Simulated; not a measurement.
Reactions of CH$_{6}$ClGaSi (`[SiH3][CH2][GaH][Cl]`).

Program: an electronic-structure code. Geometries: PBE0-D4/def2-TZVP. ΔE: electronic, gas phase. CBS: MP2 limit from def2 TZ/QZ plus the TZ coupled-cluster correction, frozen cores. This one scheme is used for every species, atoms too. Open shells (•) are unrestricted, without spin–orbit coupling. Spin–orbit coupling would lower the free atoms: a little for C, Cl, Si; clearly for Ga. def2 core potentials past Kr. For As, Br, Ga, Sb, Se outer-core shells are correlated without core-valence functions, so the limit isn't a true one: a few kJ/mol of doubt a bond, and 10 to 20 or more in all where bonds break to atoms. Scalar relativity is left out up to krypton. Each species was taken in one conformer, which may not be the lowest. Close contacts that the SMILES don't draw, and that count in the energies: Ga···Cl 2.78 Å in `Cl[SiH2][CH2][GaH2]`.

```csv
reaction,CCSD/CBS(def2) (kJ/mol),CCSD(T)/CBS(def2) (kJ/mol)
`[SiH3][CH2][GaH][Cl]` → `Cl[SiH2][CH2][GaH2]`,27,24
`[SiH3][CH2][GaH][Cl]` → `[CH2][SiH3]`• + `[Cl][GaH]`•,337,347
`[SiH3][CH2][GaH][Cl]` + `[OH][SbH2]` → `[SiH3]C[O][SbH2]` + `[Cl][GaH2]`,128,128
`[SiH3][CH2][GaH][Cl]` + HBr → `[Cl][GaH][Br]` + `C[SiH3]`,-123,-120
`[SiH3][CH2][GaH][Cl]` + H₂ → `[SiH3][CH2][GaH2]` + HCl,116,119
`[SiH3][CH2][GaH][Cl]` + `SSS` → `[SiH3]CSSS` + `[Cl][GaH2]`,55,52
`[SiH3][CH2][GaH][Cl]` + CH₄ → `C[CH2][GaH][Cl]` + SiH₄,68,69
`[SiH3][CH2][GaH][Cl]` → C• + Cl• + Ga• + 6 H• + Si•,3073,3107
`[SiH3][CH2][GaH][Cl]` + arsine → `[SiH3][AsH2]` + `[CH3][GaH][Cl]`,-22,-22
`[SiH3][CH2][GaH][Cl]` + `[SiH3][SeH]` → `[SiH3][Se][GaH][Cl]` + `C[SiH3]`,-106,-106
```

Largest T1 diagnostic: 0.015, for `[Cl][GaH]`•.

Wall times of runs on species here (2 to 11 atoms): PBE0-D4/def2-TZVP relaxation (23 runs), 0.15 s to 2.2 min each on 2 to 4 threads, plus one NVIDIA H100 GPU for one of the runs; PBE0-D4/def2-TZVP vibrational analysis (21 runs), 0.15 s to 3.2 min each on 2 to 4 threads, plus one NVIDIA H100 GPU for one of the runs. They ran on various AMD EPYC, Arm Neoverse and Intel Xeon processors (where recorded). Some hosts and some GPUs were shared with other jobs. The program was a development build.
